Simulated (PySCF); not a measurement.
C5H5N, charge -1, doublet (typed; the unrestricted solution is spin-contaminated), geometry from GFN2-xTB (a state made from the parent by changing its charge; the spin is typed, not shown lowest) (in this run its highest filled SCF level lies above zero, so its values depend strongly on the basis, on diffuse functions most of all); MP2/STO-3G in PySCF.

A correct input:

The PySCF input:
```python
from pyscf import gto, scf, mp

mol = gto.M(
    atom='''
C 
C  1 1.423227
C  2 1.359018 1 120.055698
N  3 1.375785 2 125.910670 1 -0.000000
C  4 1.375785 3 112.855866 2 0.000001
C  5 1.359018 4 125.910669 3 -0.000001
H  1 1.083533 2 122.394300 3 -180.000000
H  2 1.090525 3 120.192635 4 180.000000
H  3 1.092988 2 120.390725 8 -0.000000
H  5 1.092988 6 120.390726 1 180.000000
H  6 1.090525 5 120.192636 10 -0.000001
''',
    basis='sto-3g',
    charge=-1,
    spin=1,
    verbose=4,
)

mf = scf.UHF(mol)
mf.kernel()

pt = mp.MP2(mf)
pt.kernel()
print('E(MP2) = %.10f' % pt.e_tot)
mf.analyze()
```

It converges to -243.75942 Eh.

Edit:
```diff
 C  4 1.375785 3 112.855866 2 0.000001
-C  5 1.359018 4 125.910669 3 -0.000001
+C  11 1.359018 4 125.910669 3 -0.000001
 H  1 1.083533 2 122.394300 3 -180.000000
```

Q: What happens when this is run?

A: Row 6 of the Z-matrix refers to an atom that comes later. The program stops before any SCF cycle: `IndexError: list index out of range`.

Edit:
```diff
 C  4 1.375785 3 112.855866 2 0.000001
-C  5 1.359018 4 125.910669 3 -0.000001
+C  5 125.910669 4 1.359018 3 -0.000001
 H  1 1.083533 2 122.394300 3 -180.000000
```

Q: Predict the outcome of the edited job.

A: Distance and angle are swapped in row 6. The run ends without an error, but with the wrong result: -243.30509 Eh against -243.75942 Eh for the correct input (285.1 kcal/mol). Signs: nuclear repulsion 142.96 Eh in place of 204.61 Eh; <S^2> 2.49 in place of 0.92; MP2 correlation energy -0.2242 Eh in place of -0.3079 Eh.

Edit:
```diff
 mf = scf.UHF(mol)
-mf.kernel()
```

Q: What happens when this is run?

A: The SCF wasn't run ahead of the correlated step. The program accepts it and gives the same energy as the correct input, -243.75942 Eh, so here the slip does no harm.

Edit:
```diff
     charge=-1,
-    spin=1,
+    spin=2,
 )
```

Q: Predict the outcome of the edited job.

A: spin was given the multiplicity 2S+1, but PySCF reads 2S. The program stops before any SCF cycle: `RuntimeError: Electron number 43 and spin 2 are not consistent`.

Edit:
```diff
 C  4 1.375785 3 112.855866 2 0.000001
-C  5 1.359018 4 125.910669 3 -0.000001
+C  5 1.359018 5 125.910669 3 -0.000001
 H  1 1.083533 2 122.394300 3 -180.000000
```

Q: What does the program do after this edit?

A: Row 6 names one atom for both the bond and the angle. The program stops before any SCF cycle: `numpy.linalg.LinAlgError: A singular matrix detected: slice(s) [0] are singular.`.
